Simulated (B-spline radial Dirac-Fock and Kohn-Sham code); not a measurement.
Form factor and incoherent scattering function of Cm⁷¹⁺

System: the Cm⁷¹⁺ ion in the configuration [Ar] 3d7.

Input file task.json (cfg lists n, l and occupation; rrms is the nuclear radius in fm):

```json
{"items": [{
  "Z": 96,
  "q": 71,
  "cfg": [[1, 0, 2], [2, 0, 2], [2, 1, 6], [3, 0, 2], [3, 1, 6], [3, 2, 7]],
  "A": 247,
  "rrms": 5.8153,
  "do": ["scatter"],
  "s": [0.0, 0.05, 0.1, 0.15, 0.2, 0.25, 0.3, 0.35, 0.4, 0.45, 0.5, 0.6, 0.7, 0.8, 0.9, 1.0, 1.1, 1.2, 1.4, 1.6, 1.8, 2.0, 2.5, 3.0, 3.5, 4.0, 5.0, 6.0],
  "pz": [0, 0.1, 0.2, 0.3, 0.4, 0.5, 0.6, 0.8, 1.0, 1.2, 1.4, 1.6, 1.8, 2.0, 2.5, 3.0, 4.0, 5.0, 7.0, 10.0, 15.0, 20.0, 30.0, 40.0, 60.0, 100.0],
  "hv_scatter": [1000, 2000, 8047.8, 20000, 30000, 50000, 100000, 500000]
}]}
```

Run with: `python xray_run.py task.json out`

The computed values come from a radial finite-basis atomic code: Dirac-Fock densities. f₀ is the Fourier transform of the spherical electron density, S the Waller-Hartree incoherent function, and s = sin θ/λ. The electron scattering factor follows from the Mott-Bethe formula f_e = 0.023934 Å⁻¹·(Z − f₀)/s².

| s (Å⁻¹) | f₀ | S | f_e (Å) |
| --- | --- | --- | --- |
| 0 | 25.000 | 0.000 | – |
| 0.05 | 24.994 | 0.005 | 679.782 |
| 0.1 | 24.976 | 0.021 | 169.988 |
| 0.15 | 24.947 | 0.048 | 75.582 |
| 0.2 | 24.905 | 0.085 | 42.540 |
| 0.25 | 24.852 | 0.132 | 27.246 |
| 0.3 | 24.787 | 0.190 | 18.938 |
| 0.35 | 24.711 | 0.258 | 13.928 |
| 0.4 | 24.624 | 0.336 | 10.677 |
| 0.45 | 24.525 | 0.424 | 8.448 |
| 0.5 | 24.415 | 0.521 | 6.853 |
| 0.6 | 24.164 | 0.743 | 4.776 |
| 0.7 | 23.872 | 1.000 | 3.523 |
| 0.8 | 23.541 | 1.290 | 2.710 |
| 0.9 | 23.174 | 1.609 | 2.152 |
| 1 | 22.773 | 1.955 | 1.753 |
| 1.1 | 22.341 | 2.325 | 1.457 |
| 1.2 | 21.881 | 2.715 | 1.232 |
| 1.4 | 20.892 | 3.545 | 0.917 |
| 1.6 | 19.829 | 4.422 | 0.712 |
| 1.8 | 18.720 | 5.321 | 0.571 |
| 2 | 17.589 | 6.225 | 0.469 |
| 2.5 | 14.810 | 8.408 | 0.311 |
| 3 | 12.310 | 10.370 | 0.223 |
| 3.5 | 10.241 | 12.067 | 0.168 |
| 4 | 8.638 | 13.511 | 0.131 |
| 5 | 6.604 | 15.795 | 0.086 |
| 6 | 5.531 | 17.506 | 0.060 |

f₀ starts at the number of electrons, 25, and has fallen to half at s ≈ 2.96 Å⁻¹. The sum of ⟨r²⟩ over the electrons is 0.3225 bohr². For an ion f_e diverges as s goes to zero, because of the net charge.
